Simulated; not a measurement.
Isolated molecules relaxed with PBE0-D4/def2-TZVP; ΔE leaves out vibrations. CCSD(T)/CBS adds triple-zeta CCSD(T) − MP2 to the extrapolated MP2 energy (def2 sets, frozen cores). DFT in def2-TZVPP. For Ge outer-core shells are correlated without core-valence functions, which leaves a few kJ/mol of doubt a bond. Scalar relativity is left out up to krypton. One conformer a species, not always the lowest.

`[NH2][Ge]([NH2])([Cl])[Cl]` + `FC([SiH3])Cl` → `[NH2][Ge]([Cl])([Cl])[Cl]` + `NC(F)[SiH3]`  (redistribution)

```json
{"level": "B2PLYP", "ΔE (kJ/mol)": "-66.1"}
{"level": "BLYP", "ΔE (kJ/mol)": "-66.5"}
```

What does CCSD(T)/CBS give? (Best estimate.)

The program gave: -60.5 kJ/mol. The listed levels differ from it by -5.6, -6.0 kJ/mol.

Largest T1 diagnostic among the species: 0.012.

In def2-TZVPP, CCSD(T) changes the Hartree–Fock value by +8.3 kJ/mol (the triples alone add +1.1 kJ/mol) and MP2 changes it by +7.7 kJ/mol. At CCSD(T), def2-SVP lies −18.5 kJ/mol from the extrapolated value and def2-TZVPP −1.8 kJ/mol.

CCSD(T)/CBS has its own doubt, a few kJ/mol and more with outer-core shells, so smaller differences from it don't rank the levels.

Wall times of runs on species here (7 to 10 atoms): PBE0-D4/def2-TZVPP single point (4 runs), 3.2 to 4.6 s each; PBE0-D4/def2-TZVP vibrational analysis (4 runs), 90 s to 3.3 min each. They ran on 2 to 4 threads of various AMD EPYC and Arm Neoverse processors. The hosts were shared, and the program was a development build.
